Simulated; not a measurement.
Reactions of ClGeH2I (`[Cl][GeH2][I]`).

Program: an electronic-structure code. Geometries: PBE0-D4/def2-TZVP. ΔE: electronic, gas phase. CCSD(T)/CBS is the MP2 limit (def2-TZVPP, def2-QZVPP) plus CCSD(T) − MP2 in def2-TZVPP, frozen cores. This one scheme is used for every species. Elements past krypton have def2 core potentials. For Ge, I outer-core shells are correlated without core-valence functions, which leaves a few kJ/mol of doubt a bond. Scalar relativity is left out up to krypton. One conformer a species, not always the lowest.

(1) Order these by ΔE at CCSD(T)/CBS, lowest first. (Best estimate.)
A. `[Cl][GeH2][I]` + `BC(C)(C)C` → `[BH2][GeH2][Cl]` + `CC(C)(C)I`
B. `[Cl][GeH2][I]` + CH₃SH → `C[S][GeH2][Cl]` + HI
C. `[Cl][GeH2][I]` + `FC(F)C(Cl)I` → `[I][GeH2][I]` + `FC(F)C(Cl)Cl`
D. `[Cl][GeH2][I]` + `CB(O)[SiH3]` → `[OH][GeH2][I]` + `CB([SiH3])Cl`

Largest T1 diagnostic: 0.013, for `CB(O)[SiH3]`.

Results:

(1) C (+1.0 kcal/mol), B (+6.8 kcal/mol), D (+18.9 kcal/mol), A (+24.6 kcal/mol).

Wall-clock times of runs on species here: PBE0-D4/def2-TZVP vibrational analysis (13 runs), 3.6 s to 7.9 min each. They ran on 2 to 4 threads of various AMD EPYC, Arm Neoverse and Intel Xeon processors (where recorded), plus one NVIDIA H100 GPU for one of the runs. Some shared hosts and GPUs; development build.
